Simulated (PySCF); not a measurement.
C3H7O (cation, charge +1), SMILES CC(C)=[OH+], singlet (CAM-B3LYP/def2-SVP optimised geometry):

```
11

C      0.116     0.786     0.000
C     -0.303     0.076    -1.213
C     -0.337    -1.392    -1.301
O     -0.642     0.804    -2.196
H     -0.196     0.245     0.904
H      1.224     0.786     0.000
H     -0.231     1.827     0.000
H     -0.411    -1.765    -2.331
H     -1.224    -1.730    -0.732
H      0.536    -1.827    -0.791
H     -0.887     0.314    -3.007
```

Calculation: CAM-B3LYP/def2-TZVP run with PySCF 2.14.0.

**Question.** What are the frontier orbital energies?

**Answer.** HOMO-2 -18.36 eV, HOMO-1 -18.29 eV, HOMO -17.98 eV, LUMO -6.63 eV, LUMO+1 -3.76 eV.

On the same geometry PBE/def2-TZVP run with PySCF gives HOMO-2 -15.39 eV, HOMO-1 -15.19 eV, HOMO -14.88 eV, LUMO -8.95 eV, LUMO+1 -5.48 eV.

Meta-Löwdin charges at CAM-B3LYP/def2-TZVP: C1 -0.36, C2 0.51, C3 -0.37, O4 -0.27, H5 0.18, H6 0.20, H7 0.18, H8 0.16, H9 0.20, H10 0.19, H11 0.40.
